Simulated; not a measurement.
The numbers below are computed, except where a source is named.
Ionisation ladder of einsteinium, from Es22+ to Es43+. Each ion is in the ground configuration listed by NIST, and IE = E(next ion) - E(this ion). Code: a radial shooting solver on a logarithmic mesh with Libxc functionals. Model: Dirac Kohn-Sham, BLYP, spin-unpolarised, spherical densities, finite nucleus; open shells fill j = l - 1/2 first; Fermi nuclear charge, rms radius 5.85 fm (estimated from 0.836 A^(1/3) + 0.57 fm).

Es22+: configuration [Xe] 4f14 5d9; E (hartree) -33807.3361; IE, Delta-SCF (eV) 607.65; -e(HOMO) (eV) 591.67; HOMO 5d5/2; <r> HOMO (bohr) 0.702; IE, NIST (eV) 606; kind theory; error (eV) +1.7
Es23+: configuration [Xe] 4f14 5d8; E (hartree) -33785.0053; IE, Delta-SCF (eV) 639.89; -e(HOMO) (eV) 623.71; HOMO 5d5/2; <r> HOMO (bohr) 0.696; IE, NIST (eV) 638; kind theory; error (eV) +1.9
Es24+: configuration [Xe] 4f14 5d7; E (hartree) -33761.4897; IE, Delta-SCF (eV) 672.52; -e(HOMO) (eV) 656.14; HOMO 5d5/2; <r> HOMO (bohr) 0.690; IE, NIST (eV) 672; kind theory; error (eV) +0.5
Es25+: configuration [Xe] 4f14 5d6; E (hartree) -33736.7751; IE, Delta-SCF (eV) 705.53; -e(HOMO) (eV) 688.96; HOMO 5d5/2; <r> HOMO (bohr) 0.684; IE, NIST (eV) 705; kind theory; error (eV) +0.5
Es26+: configuration [Xe] 4f14 5d5; E (hartree) -33710.8475; IE, Delta-SCF (eV) 738.91; -e(HOMO) (eV) 722.16; HOMO 5d5/2; <r> HOMO (bohr) 0.678; IE, NIST (eV) 738; kind theory; error (eV) +0.9
Es27+: configuration [Xe] 4f14 5d4; E (hartree) -33683.6931; IE, Delta-SCF (eV) 791.39; -e(HOMO) (eV) 774.06; HOMO 5d3/2; <r> HOMO (bohr) 0.656; IE, NIST (eV) 790; kind theory; error (eV) +1.4
Es28+: configuration [Xe] 4f14 5d3; E (hartree) -33654.6101; IE, Delta-SCF (eV) 826.29; -e(HOMO) (eV) 808.78; HOMO 5d3/2; <r> HOMO (bohr) 0.651; IE, NIST (eV) 824; kind theory; error (eV) +2.3
Es29+: configuration [Xe] 4f14 5d2; E (hartree) -33624.2445; IE, Delta-SCF (eV) 861.54; -e(HOMO) (eV) 843.86; HOMO 5d3/2; <r> HOMO (bohr) 0.646; IE, NIST (eV) 861; kind theory; error (eV) +0.5
Es30+: configuration [Xe] 4f14 5d1; E (hartree) -33592.5836; IE, Delta-SCF (eV) 897.13; -e(HOMO) (eV) 879.28; HOMO 5d3/2; <r> HOMO (bohr) 0.640; IE, NIST (eV) 895; kind theory; error (eV) +2.1
Es31+: configuration [Xe] 4f14; E (hartree) -33559.6146; IE, Delta-SCF (eV) 1057.6; -e(HOMO) (eV) 1039.0; HOMO 5p3/2; <r> HOMO (bohr) 0.613; IE, NIST (eV) 1060; kind theory; error (eV) -2.4
Es32+: configuration [Kr] 4d10 4f14 5s2 5p5; E (hartree) -33520.7485; IE, Delta-SCF (eV) 1095.0; -e(HOMO) (eV) 1076.3; HOMO 5p3/2; <r> HOMO (bohr) 0.609; IE, NIST (eV) 1100; kind theory; error (eV) -5.0
Es33+: configuration [Kr] 4d10 4f14 5s2 5p4; E (hartree) -33480.5067; IE, Delta-SCF (eV) 1132.7; -e(HOMO) (eV) 1113.8; HOMO 5p3/2; <r> HOMO (bohr) 0.605; IE, NIST (eV) 1140; kind theory; error (eV) -7.3
Es34+: configuration [Kr] 4d10 4f14 5s2 5p3; E (hartree) -33438.8808; IE, Delta-SCF (eV) 1170.6; -e(HOMO) (eV) 1151.6; HOMO 5p3/2; <r> HOMO (bohr) 0.602; IE, NIST (eV) 1180; kind theory; error (eV) -9.4
Es35+: configuration [Kr] 4d10 4f14 5s2 5p2; E (hartree) -33395.8631; IE, Delta-SCF (eV) 1329.2; -e(HOMO) (eV) 1308.2; HOMO 5p1/2; <r> HOMO (bohr) 0.545; IE, NIST (eV) 1310; kind theory; error (eV) +19.2
Es36+: configuration [Kr] 4d10 4f14 5s2 5p1; E (hartree) -33347.0148; IE, Delta-SCF (eV) 1371.3; -e(HOMO) (eV) 1350.2; HOMO 5p1/2; <r> HOMO (bohr) 0.541; IE, NIST (eV) 1360; kind theory; error (eV) +11.3
Es37+: configuration [Kr] 4d10 4f14 5s2; E (hartree) -33296.6189; IE, Delta-SCF (eV) 1495.5; -e(HOMO) (eV) 1474.1; HOMO 5s1/2; <r> HOMO (bohr) 0.531; IE, NIST (eV) 1480; kind theory; error (eV) +15.5
Es38+: configuration [Kr] 4d10 4f14 5s1; E (hartree) -33241.6589; IE, Delta-SCF (eV) 1538.7; -e(HOMO) (eV) 1517.0; HOMO 5s1/2; <r> HOMO (bohr) 0.528; IE, NIST (eV) 1530; kind theory; error (eV) +8.7
Es39+: configuration [Kr] 4d10 4f14; E (hartree) -33185.1121; IE, Delta-SCF (eV) 1824.0; -e(HOMO) (eV) 1787.5; HOMO 4f7/2; <r> HOMO (bohr) 0.298; IE, NIST (eV) 1690; kind theory; error (eV) +134.0
Es40+: configuration [Kr] 4d10 4f13; E (hartree) -33118.0816; IE, Delta-SCF (eV) 1897.6; -e(HOMO) (eV) 1860.6; HOMO 4f7/2; <r> HOMO (bohr) 0.295; IE, NIST (eV) 1780; kind theory; error (eV) +117.6
Es41+: configuration [Kr] 4d10 4f12; E (hartree) -33048.3458; IE, Delta-SCF (eV) 1972.3; -e(HOMO) (eV) 1934.8; HOMO 4f7/2; <r> HOMO (bohr) 0.293; IE, NIST (eV) 1870; kind theory; error (eV) +102.3
Es42+: configuration [Kr] 4d10 4f11; E (hartree) -32975.8658; IE, Delta-SCF (eV) 2048.0; -e(HOMO) (eV) 2010.0; HOMO 4f7/2; <r> HOMO (bohr) 0.290; IE, NIST (eV) 1950; kind theory; error (eV) +98.0
Es43+: configuration [Kr] 4d10 4f10; E (hartree) -32900.6031; IE, Delta-SCF (eV) 2124.8; -e(HOMO) (eV) 2086.2; HOMO 4f7/2; <r> HOMO (bohr) 0.288; IE, NIST (eV) 2040; kind theory; error (eV) +84.8

Reference values: NIST Atomic Spectra Database (exp. = measured, semi-emp. = semi-empirical, theory = theoretical value adopted there). The ionisation energy per charge of the ion left behind rises most, in proportion, at Es39+ ([Kr] 4d10 4f14), from 39.454 to 45.600 eV. Spin polarisation and multiplet splitting are left out, so open shells lie too high by an amount that depends on their filling.

Beside tabulated values, note that spin-unpolarised runs miss the spin-polarisation part of the exchange energy of open shells.

Cost: 23 timed runs behind this needed 0.1 to 0.14 s of wall time each (median 0.12 s), on one thread (processor not recorded).
